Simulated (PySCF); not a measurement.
## How methods differ on the ionisation energy of Po⁴⁷⁺

Po⁴⁷⁺ [Kr] 4d1 (2D) → Po⁴⁸⁺ [Kr] (1S), as a difference of total energies. All numbers are calculated (PySCF 2.14, scalar relativity by spin-free X2C-1e, in an uncontracted even-tempered set (18 s from 5.6 bohr⁻², ratio 2.5; 14 p from 7.3 bohr⁻², ratio 2.5; 8 d from 7.3 bohr⁻², ratio 2.5; 4 f from 30 bohr⁻², ratio 2.7; 3 g from 45 bohr⁻², ratio 2.7)). Correlated levels: outer shells: [Ar] 3d10 frozen; virtual orbitals above 40 to 60 times the deepest correlated orbital energy dropped. The calculations carry no spin-orbit coupling.

| method | ionisation energy (eV) |
| --- | --- |
| UHF | 2457.8 |
| LDA | 2460.7 |
| PBE | 2461.0 |
| PBE0 | 2460.6 |
| r2SCAN | 2460.0 |
| MP2 (outer shells) | 2457.7 |
| SCS-MP2 (outer shells) | 2457.7 |

A first-order spin-orbit estimate (lowest level to lowest level, LS coupling) adds 22.224 eV.

Breit and QED terms and the two-electron picture change are absent.

First order in ζ underestimates the shift of j = l − 1/2 levels at high Z.

For comparison: 2480 ± 4 eV (theoretical estimate listed by NIST; NIST Atomic Spectra Database, ionization energies).
